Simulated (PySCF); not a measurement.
Screening by computed properties: pick the candidate that meets the target.

All species are isolated and taken at one optimised geometry, non-relativistic unless stated; the electronic structure was computed with PySCF and density fitting.

Dipoles, sizes and rotational constants follow the conformer. The torsions of the flexible species, by atom-mapped SMILES:
- `[NH2:1][SiH2:2][C@@H:3]([F:4])[CH2:5][SiH3:6]`: N1–Si2–C3–F4 59°, Si2–C3–C5–Si6 -177°, H–N1–Si2–C3 178°, H–N1–Si2–C3 -43°
- `[CH3:1][O:2][SiH2:3][CH:4]([F:5])[F:6]`: C1–O2–Si3–C4 -59°, O2–Si3–C4–F5 178°
- `[CH3:1][Si@H:2]([CH2:3][F:4])[SiH2:5][NH2:6]`: C1–Si2–C3–F4 -72°, C1–Si2–Si5–N6 -68°, H–N6–Si5–Si2 -49°, H–N6–Si5–Si2 173°
- `[CH3:1][SiH2:2][CH2:3][Si@H:4]([NH2:5])[F:6]`: C1–Si2–C3–Si4 65°, Si2–C3–Si4–N5 61°, H–N5–Si4–C3 54°, H–N5–Si4–C3 -165°
- `[CH3:1][CH2:2][O:3][SiH:4]([F:5])[F:6]`: C1–C2–O3–Si4 -136°, C2–O3–Si4–F5 57°
- `[CH3:1][NH:2][Si@H:3]([CH3:4])[SiH2:5][F:6]`: C1–N2–Si3–C4 177°, N2–Si3–Si5–F6 179°
- `[CH3:1][Si@@:2]([NH2:3])([SiH3:4])[CH2:5][F:6]`: C1–Si2–C5–F6 64°, H–N3–Si2–C1 -74°, H–N3–Si2–C1 68°
- `[CH3:1][N:2]([CH3:3])[Si@H:4]([F:5])[SiH3:6]`: C1–N2–Si4–F5 164°

(1) Wanted: static isotropic polarisability between 70 au and 88 au (CAM-B3LYP/def2-SVPD) and lowest singlet excitation below 6.6 eV (TDDFT CAM-B3LYP/def2-SVPD), at GFN2-xTB geometries. Which candidate meets both?
A. `FC[Si@H]([SiH2]N)C`
B. `N[SiH2][C@@H](F)C[SiH3]`
C. `C[SiH2]C[Si@H](N)F`
D. `C(C)O[SiH](F)F`
E. `CO[SiH2]C(F)F`

(2) Wanted: electronic spatial extent ⟨r²⟩ about the centre of nuclear charge below 840 bohr² (CAM-B3LYP/def2-SVPD) and HOMO–LUMO gap above 9.7 eV (CAM-B3LYP/def2-SVPD), at GFN2-xTB geometries. Which candidate meets both?
A. `N[SiH2][C@@H](F)C[SiH3]`
B. `C[SiH2]C[Si@H](N)F`
C. `CN[Si@H](C)[SiH2]F`
D. `CO[SiH2]C(F)F`
E. `CCO[SiH](F)F`
F. `C[Si@@](N)([SiH3])CF`

(3) Wanted: smallest rotational constant below 0.95 GHz (GFN2-xTB) and HOMO energy above -9 eV (CAM-B3LYP/def2-SVPD), at GFN2-xTB geometries. Which candidate meets both?
A. `C[SiH2]C[Si@H](N)F`
B. `N(C)[Si@@H]([SiH2]F)C`
C. `CN(C)[Si@H](F)[SiH3]`
D. `CCO[SiH](F)F`
E. `CO[SiH2]C(F)F`
F. `F[C@H]([SiH2]N)C[SiH3]`

(4) Wanted: lowest triplet excitation (Tamm–Dancoff) above 6.3 eV (TDA CAM-B3LYP/def2-SVPD) and dipole moment below 2 D (CAM-B3LYP/def2-SVPD), at GFN2-xTB geometries. Which candidate meets both?
A. `CN[Si@H](C)[SiH2]F`
B. `C[Si@@](N)([SiH3])CF`
C. `C[Si@H](CF)[SiH2]N`
D. `CO[SiH2]C(F)F`
E. `N[SiH2][C@@H](F)C[SiH3]`

Results:

(1) B. Computed values:
```
                species  static isotropic polarisability  lowest singlet excitation
         C(C)O[SiH](F)F                          51.6 au                    8.27 eV
          CO[SiH2]C(F)F                          55.9 au                    6.97 eV
     C[SiH2]C[Si@H](N)F                          83.5 au                    6.82 eV
N[SiH2][C@@H](F)C[SiH3]                          87.3 au                    6.46 eV
     FC[Si@H]([SiH2]N)C                          89.1 au                    5.87 eV
```

(2) D. Computed values:
```csv
species,electronic spatial extent ⟨r²⟩ about the centre of nuclear charge,HOMO–LUMO gap
CO[SiH2]C(F)F,826 bohr²,10.51 eV
CCO[SiH](F)F,847 bohr²,11.60 eV
C[SiH2]C[Si@H](N)F,1090 bohr²,10.18 eV
C[Si@@](N)([SiH3])CF,1113 bohr²,9.43 eV
CN[Si@H](C)[SiH2]F,1168 bohr²,8.52 eV
N[SiH2][C@@H](F)C[SiH3],1327 bohr²,9.90 eV
```

(3) F. Computed values:
| species | smallest rotational constant | HOMO energy |
| --- | --- | --- |
| F[C@H]([SiH2]N)C[SiH3] | 0.880 GHz | -8.92 eV |
| N(C)[Si@@H]([SiH2]F)C | 1.029 GHz | -8.22 eV |
| CN(C)[Si@H](F)[SiH3] | 1.147 GHz | -7.97 eV |
| C[SiH2]C[Si@H](N)F | 1.201 GHz | -9.13 eV |
| CO[SiH2]C(F)F | 1.382 GHz | -9.63 eV |
| CCO[SiH](F)F | 1.438 GHz | -10.50 eV |

(4) D. Computed values:
```
                species  lowest triplet excitation (Tamm–Dancoff)  dipole moment
     CN[Si@H](C)[SiH2]F                                   4.97 eV         2.95 D
     C[Si@H](CF)[SiH2]N                                   5.49 eV         2.31 D
   C[Si@@](N)([SiH3])CF                                   5.69 eV         1.17 D
N[SiH2][C@@H](F)C[SiH3]                                   6.08 eV         1.55 D
          CO[SiH2]C(F)F                                   6.56 eV         1.90 D
```

Cost: 8 timed runs behind this (TDDFT CAM-B3LYP/def2-SVPD; inputs of 12 to 16 atoms) needed 26 to 81 s of wall time each (median 60 s), on one thread of Arm Neoverse N1 or Arm Neoverse V1. The hosts were shared with other jobs, which can slow a run.
